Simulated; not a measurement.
Spin states of Ti(OH)3 ([OH][Ti]([OH])[OH]). Each multiplicity (2, 4) was relaxed separately from this start (or a copy with other small noise):

```xyz
7

Ti     0.0594    -0.1297     0.1296
O      1.5652    -0.3559    -0.7429
H      2.1661    -0.0726    -1.3912
O     -0.2899    -0.9256     1.6216
H     -1.0753    -0.9230     2.1886
O     -1.1481     0.9024    -0.5172
H     -1.2775     1.5045    -1.2884
```

Charge 0. Energies are electronic, without zero-point terms. Only these multiplicities were tried. The multiplicity alone is fixed; the spatial state is the one that the search reached.

**Question.** Which multiplicity is lowest with r2SCAN/def2-TZVP (unrestricted), and by how much?

**Answer.** Doublet < quartet. The doublet lies lowest; the quartet follows 94.5 kcal/mol above it.

| state | ΔE (kcal/mol) | <S²> | point group | bonding | Hessian |
|---|---|---|---|---|---|
| doublet | 0.0 | 0.75 | C2v | same bonds, trigonal planar | minimum |
| quartet | 94.5 | 3.76 | Cs | same bonds, planar with angles of 69°, 146° and 146° | minimum |

- doublet: distances Ti1–O2 1.812 Å, Ti1–O4 1.812 Å, Ti1–O6 1.793 Å; angles at Ti1 116, 122, 122°.
- quartet: distances Ti1–O2 1.817 Å, Ti1–O4 2.013 Å, Ti1–O6 2.013 Å; angles at Ti1 69, 146, 146°.
